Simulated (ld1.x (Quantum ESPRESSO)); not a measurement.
Building the TM potential for copper (LDA (PZ), non-relativistic).

The input file (ld1.x (Quantum ESPRESSO) 7.5):

```
&input
   title='Cu', zed=29., rel=0, dft='PZ', iswitch=3,
   config='[Ar] 3d10 4s1 4p0',
   nld=3, rlderiv=2.60, eminld=-7.0, emaxld=5.0, deld=0.02
 /
 &inputp
   pseudotype=2, tm=.true., lloc=0,
   nlcc=.false.,
   file_pseudopw='Cu.UPF', file_wfcaegen='ae.wfc', file_wfcncgen='nc.wfc', file_beta='beta', file_chi='chi'
 /
3
3P  2  1   6.00   0.00  1.15  1.15  0.0
3D  3  2  10.00   0.00  0.95  0.95  0.0
4S  1  0   1.00   0.00  2.40  2.40  0.0
 &test
   configts(1)='3p6 3d10 4s1 4p0'
 /
```

Command:

```bash
ld1.x < Cu.in > Cu.out
```

Output (shortened: banner, matrices, multipoles, cross overlaps and the repeated all-electron block are left out):

```
Program LD1 v.7.5
     --------------------------- All-electron run ----------------------------

     Cu

     atomic number is 29.00
     dft =PZ   lsd =0 sic =0 latt =0  beta=0.20 tr2=1.0E-14
     Exchange-correlation= PZ
                           (   1   1   0   0   0   0   0)
     mesh =1199 r(mesh) = 100.25372 a.u. xmin = -7.00 dx = 0.01250
     1 Ry =  13.60569312 eV

     n l     nl                  e(Ry)          e(Ha)          e(eV)
     1 0     1S 1( 2.00)      -641.5792      -320.7896     -8729.1291
     2 0     2S 1( 2.00)       -76.2837       -38.1418     -1037.8925
     2 1     2P 1( 6.00)       -66.9637       -33.4818      -911.0873
     3 0     3S 1( 2.00)        -8.1147        -4.0574      -110.4064
     3 1     3P 1( 6.00)        -5.2183        -2.6091       -70.9983
     3 2     3D 1(10.00)        -0.4044        -0.2022        -5.5019
     4 0     4S 1( 1.00)        -0.3447        -0.1723        -4.6897
     4 1     4P 1( 0.00)        -0.0584        -0.0292        -0.7950

     final scf error:  1.7E-16 reached in  24 iterations

     Etot =   -3275.539142 Ry,   -1637.769571 Ha,  -44565.980372 eV

     Ekin =    3271.974275 Ry,    1635.987138 Ha,   44517.477897 eV
     Encl =   -7846.628298 Ry,   -3923.314149 Ha, -106758.816677 eV
     Eh   =    1427.815957 Ry,     713.907979 Ha,   19426.425750 eV
     Exc  =    -128.701076 Ry,     -64.350538 Ha,   -1751.067342 eV

     normalization and overlap integrals

     s(1S/1S) =  1.000000  <r> =   0.0530  <r2> =    0.0038  r(max) =   0.0349
     s(2S/2S) =  1.000000  <r> =   0.2391  <r2> =    0.0674  r(max) =   0.2009
     s(2P/2P) =  1.000000  <r> =   0.2080  <r2> =    0.0530  r(max) =   0.1604
     s(3S/3S) =  1.000000  <r> =   0.7238  <r2> =    0.6064  r(max) =   0.6189
     s(3P/3P) =  1.000000  <r> =   0.7549  <r2> =    0.6754  r(max) =   0.6189
     s(3D/3D) =  1.000000  <r> =   1.0396  <r2> =    1.5456  r(max) =   0.5961
     s(4S/4S) =  1.000000  <r> =   2.9532  <r2> =   10.2919  r(max) =   2.2995
     s(4P/4P) =  1.000000  <r> =   4.8959  <r2> =   29.7009  r(max) =   3.5173

     ------------------------ End of All-electron run ------------------------

     --------------------- Generating NC pseudopotential ---------------------

      Generating local pot.: lloc=0, matching radius rcloc =   2.4000

      Wfc   3P  rcut= 1.142  Using Troullier-Martins method

      Wfc   3D  rcut= 0.959  Using Troullier-Martins method

     ------------------- End of pseudopotential generation -------------------

     Computing logarithmic derivative in   2.58952
     Computing logarithmic derivative in   2.58952
     Computing the partial wave expansion
       no projector for channel:   0
     R is outside the sphere for l=    1 j= 0.00
     R is outside the sphere for l=    2 j= 0.00

     ---------------------- Testing the pseudopotential ----------------------

     Cu

     atomic number is 29.00   valence charge is 17.00
     dft =PZ   lsd =0 sic =0 latt =0  beta=0.20 tr2=1.0E-14
     mesh =1199 r(mesh) = 100.25372 xmin = -7.00 dx = 0.01250

     n l     nl             e AE (Ry)        e PS (Ry)    De AE-PS (Ry)
     2 1     3P   1( 6.00)       -5.21828       -5.21828        0.00000
     3 2     3D   1(10.00)       -0.40438       -0.40438       -0.00000
     1 0     4S   1( 1.00)       -0.34469       -0.34469        0.00000
     3 1     4P   1( 0.00)       -0.05843       -0.03421       -0.02422  !

     eps = 2.0E-15  iter = 10

     Etot =   -3275.539142 Ry,   -1637.769571 Ha,  -44565.980372 eV
     Etotps =  -298.285942 Ry,    -149.142971 Ha,   -4058.386993 eV

     Ekin =     226.762167 Ry,     113.381083 Ha,    3085.256455 eV
     Encl =    -486.401602 Ry,    -243.200801 Ha,   -6617.830927 eV
     Ehrt =     272.402865 Ry,     136.201432 Ha,    3706.229785 eV
     Ecxc =     -31.015543 Ry,     -15.507771 Ha,    -421.987958 eV
     Epseu=    -280.033829 Ry,    -140.016915 Ha,   -3810.054347 eV

     ---------------------- End of pseudopotential test ----------------------
```

Generation and configuration tests took about 1.6 s on one core of a shared server CPU.
